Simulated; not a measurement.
Reactions of CH₈AlBSi, SMILES `CB[SiH2][AlH2]`.

Program: an electronic-structure code. Geometries: PBE0-D4/def2-TZVP. ΔE: electronic, gas phase. CCSD(T)/CBS is the MP2 limit (def2-TZVPP, def2-QZVPP) plus CCSD(T) − MP2 in def2-TZVPP, frozen cores. This one scheme is used for every species. Functionals use def2-TZVPP. B3LYP here is the variant with VWN-RPA as its local correlation; programs differ in this. For Ge outer-core shells are correlated without core-valence functions, which leaves a few kJ/mol of doubt a bond. Scalar relativity is left out up to krypton. One conformer a species, not always the lowest. Close contacts that the SMILES don't draw, and that count in the energies: O···B 1.68 Å in `BCO`.

| reaction | CCSD/CBS(def2) (eV) | B3LYP-D4 (eV) | B2PLYP (eV) | CCSD(T)/CBS(def2) (eV) |
| --- | --- | --- | --- | --- |
| `CB[SiH2][AlH2]` + `[Cl][GeH3]` → `C[BH][GeH2][Cl]` + `[AlH2][SiH3]` | -0.12 | -0.08 | -0.08 | -0.10 |
| `CB[SiH2][AlH2]` + `C[SiH2][AlH][AlH2]` → `C[SiH2][Al]([AlH2])[AlH2]` + `CB[SiH3]` | -0.03 | 0.00 | -0.02 | -0.02 |
| `CB[SiH2][AlH2]` + `NCF` → `CBNCF` + `[AlH2][SiH3]` | -1.49 | -1.47 | -1.51 | -1.47 |
| `CB[SiH2][AlH2]` + NH₃ → `[NH2][AlH2]` + `CB[SiH3]` | -0.88 | -0.87 | -0.93 | -0.85 |
| `CB[SiH2][AlH2]` + `BS` → `BS[SiH2]BC` + `[AlH3]` | -0.35 | -0.33 | -0.32 | -0.35 |
| `CB[SiH2][AlH2]` + `BCO` → `BCO[SiH2][AlH2]` + `BC` | -0.84 | -0.84 | -0.81 | -0.75 |
| `CB[SiH2][AlH2]` + `BS[SiH3]` → `BS[SiH2]BC` + `[AlH2][SiH3]` | 0.09 | 0.08 | 0.11 | 0.09 |
| `CB[SiH2][AlH2]` + `C[NH][AlH2]` → `C[N]([AlH2])[AlH2]` + `CB[SiH3]` | -0.72 | -0.69 | -0.73 | -0.71 |
| `CB[SiH2][AlH2]` + `C[SiH](N)Cl` → `C[SiH](Cl)[NH][AlH2]` + `CB[SiH3]` | -0.96 | -0.93 | -0.97 | -0.94 |
| `CB[SiH2][AlH2]` + `O[SiH](O)O` → `O[SiH](O)[O][AlH2]` + `CB[SiH3]` | -1.56 | -1.54 | -1.59 | -1.52 |

Largest T1 diagnostic: 0.015, for `BS`.

Wall times of runs on species here (4 to 14 atoms): PBE0-D4/def2-TZVPP single point (24 runs), 0.35 to 6.5 s each on 2 to 4 threads; PBE0-D4/def2-TZVP vibrational analysis (18 runs), 6 s to 6.2 min each on 2 to 4 threads, plus one NVIDIA H100 GPU for one of the runs. They ran on various AMD EPYC, Arm Neoverse and Intel Xeon processors (where recorded). Some hosts and some GPUs were shared, so the times are rough. The program was a development build.
